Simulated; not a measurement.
Reactions of CH$_{6}$OSSi (`CS[SiH2]O`).

Program: an electronic-structure code. Geometries: PBE0-D4/def2-TZVP. ΔE: electronic, gas phase. CCSD(T)/CBS adds triple-zeta CCSD(T) − MP2 to the extrapolated MP2 energy (def2 sets, frozen cores). This one scheme is used for every species. Functionals use def2-TZVPP. B3LYP here is the variant with VWN-RPA as its local correlation; programs differ in this. For Ge, Se outer-core shells are correlated without core-valence functions, which leaves a few kJ/mol of doubt a bond. Scalar relativity is left out up to krypton. Each species was taken in one conformer, which may not be the lowest.

| reaction | HF/CBS(def2) (kcal/mol) | B3LYP-D4 (kcal/mol) | CCSD(T)/CBS(def2) (kcal/mol) |
| --- | --- | --- | --- |
| `CS[SiH2]O` + `OC=S` → `COC=S` + `O[SiH2]S` | 3.6 | 5.9 | 6.8 |
| `CS[SiH2]O` + `[SH][GeH3]` → `O[SiH2][S][GeH3]` + CH₃SH | -0.7 | -0.6 | -1.2 |
| `CS[SiH2]O` + CH₃OH → `CO[SiH2]SC` + H₂O | 0.5 | -1.2 | -1.5 |
| `CS[SiH2]O` + `BCl` → `CS[SiH2]BCl` + H₂O | 34.9 | 28.1 | 27.3 |
| `CS[SiH2]O` + `PS` → `O[SiH2]PS` + CH₃SH | 12.8 | 10.5 | 10.8 |
| `CS[SiH2]O` + `O[SiH]` → `CO[SiH]` + `O[SiH2]S` | 5.6 | 7.2 | 9.1 |
| `CS[SiH2]O` + `NC=O` → `O=CN[SiH2]O` + CH₃SH | -3.5 | -0.7 | -1.7 |
| `CS[SiH2]O` + `[SiH3]S` → `CS[SiH2][SiH2]S` + H₂O | 32.3 | 21.5 | 21.1 |
| `CS[SiH2]O` + `FBS` → `O[SiH2]SBF` + CH₃SH | 0.6 | 1.5 | 1.1 |
| `CS[SiH2]O` + H₂Se → `O[SiH2][SeH]` + CH₃SH | -0.8 | 0.7 | 0.1 |

Largest T1 diagnostic: 0.018, for `OC=S`.

Wall times of runs on species here (3 to 13 atoms): PBE0-D4/def2-TZVPP single point (24 runs), 0.2 to 12 s each on 2 to 4 threads, plus one NVIDIA H100 GPU for one of the runs; PBE0-D4/def2-TZVP vibrational analysis (19 runs), 0.8 s to 3 min each on 2 to 4 threads, plus one NVIDIA H100 GPU for one of the runs. They ran on various AMD EPYC, Arm Neoverse and Intel Xeon processors (where recorded). Some hosts and some GPUs were shared with other jobs. The program was a development build.
